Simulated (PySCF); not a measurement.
**Steps of a relaxation of Ra(SH)2**

Ra(SH)2 (singlet). PySCF 2.14.0, RKS PBE0, Ra CRENBL with ECP78, S def2-SVP, H def2-SVP; non-relativistic Hamiltonian with scalar-relativistic core potentials where named; density fitting; no spin-orbit coupling. Origin of the start: template. Columns: position (Å) and force (eV/Å). Energies are counted from the last step; some of the 19 steps are shown. Forces carry noise of the integration grid, about 0.01 to 0.03 eV/Å.

Run from Python with OMP_NUM_THREADS=2. Where DIIS fails, smearing, a level shift and second-order steps follow.
It took 42 s on 2 threads of Arm Neoverse V1, with other jobs on the host, from the converged density of the start.

```xyz
5
step 0  E = 0.134 eV
Ra    0.0000    0.0000   -0.2762     0.00    0.00    0.27
S     2.8008    0.0000    0.9772    -0.65    0.09    0.13
H     3.6150   -0.3365   -0.0341     0.10   -0.08   -0.27
S    -2.8008    0.0000    0.9772     0.65   -0.09    0.13
H    -3.6150    0.3365   -0.0341    -0.10    0.08   -0.27
```

```xyz
5
step 6  E = 0.008 eV
Ra    0.0000    0.0000   -0.5864     0.00    0.00    0.04
S     2.4415   -0.0894    1.0654     0.02   -0.01   -0.06
H     3.3078   -0.2397    0.0329    -0.03    0.01    0.04
S    -2.4415    0.0894    1.0654    -0.02    0.01   -0.06
H    -3.3078    0.2397    0.0329     0.03   -0.01    0.04
```

```xyz
5
step 12  E = 0.002 eV
Ra    0.0000    0.0000   -0.5249     0.00    0.00   -0.01
S     2.4723   -0.1806    1.0697     0.02   -0.01   -0.03
H     3.3024   -0.1727   -0.0021    -0.02    0.00    0.03
S    -2.4723    0.1806    1.0697    -0.02    0.01   -0.03
H    -3.3024    0.1727   -0.0021     0.02    0.00    0.03
```

Problem. Where does the relaxation end?

Solution. It converges at step 18 in C2, nearly planar:
```xyz
5
step 18  E = 0
Ra    0.0000    0.0000   -0.5333
S     2.4675   -0.2180    1.0644
H     3.3105   -0.1448    0.0073
S    -2.4675    0.2180    1.0644
H    -3.3105    0.1448    0.0073
```

Problem. How did the contacts change?

Solution. 
```json
{"contact": "Ra1–S2 (SH)", "start (Å)": "3.068", "end (Å)": "2.948"}
{"contact": "Ra1–S4 (SH)", "start (Å)": "3.068", "end (Å)": "2.948"}
```
